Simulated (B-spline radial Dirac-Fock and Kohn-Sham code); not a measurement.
# Auger decay of the 3p3/2 hole in Db⁶⁺

System: the Db⁶⁺ ion, 1s2 2s2 2p6 3s2 3p6 3d10 4s2 4p6 4d10 4f14 5s2 5p6 5d10 5f13 6s2 6p6 (tabulated as the ground configuration, which this calculation does not bear out).

The run's input, task.json:

```json
{"items": [{
  "Z": 105,
  "q": 6,
  "cfg": [[1, 0, 2], [2, 0, 2], [2, 1, 6], [3, 0, 2], [3, 1, 6], [3, 2, 10], [4, 0, 2], [4, 1, 6], [4, 2, 10], [4, 3, 14], [5, 0, 2], [5, 1, 6], [5, 2, 10], [5, 3, 13], [6, 0, 2], [6, 1, 6]],
  "A": 268,
  "rrms": 5.9599,
  "do": ["binding", "quiet", "decay"],
  "holes": ["K", "L1", "L2", "L3", "M1", "M2", "M3", "M4", "M5", "N1", "N2", "N3", "N4", "N5", "N6", "N7"]
}]}
```

Command: `python xray_run.py task.json out`

These are calculated numbers from an atomic code on a B-spline grid; the model is a relativistic independent-particle model: LDA orbitals of the hole state, radiative multipoles to third order, Auger rates from the Coulomb interaction with a continuum orbital, Dirac-Fock energies. Kinetic energies are configuration averages from the vacuum level; the two-hole energies are estimated from single-hole states.

| transition | kinetic energy (eV) | width (meV) | share (%) |
| --- | --- | --- | --- |
| M3-M5N6 | – | 3250 | 24.7 |
| M3-M5N7 | – | 3880 | 29.6 |
| M3-M5O1 | 346.2 | 381 | 2.9 |
| M3-M5O2 | 442.2 | 433 | 3.3 |
| M3-M5O3 | 579.3 | 356 | 2.7 |
| M3-M5O6 | 907.9 | 250 | 1.9 |
| M3-M5O7 | 911.9 | 282 | 2.2 |
| M3-N3N5 | 3228.6 | 295 | 2.2 |
| M3-N3N7 | – | 266 | 2.0 |
| M3-N6N7 | – | 287 | 2.2 |

A dash stands for an energy that rests on an unreliable hole state.

Coster-Kronig rates are the weakest part of this model and often come out 1.5 to 2.5 times too large. The listed channels hold 74 % of the non-radiative rate. Summed by principal shells, of 13.1 eV in all: MMN 54.4 %, MMO 18.5 %, MNN 18.2 %, MNO 5.7 %, MMP 2.1 %, MNP 0.5 %.
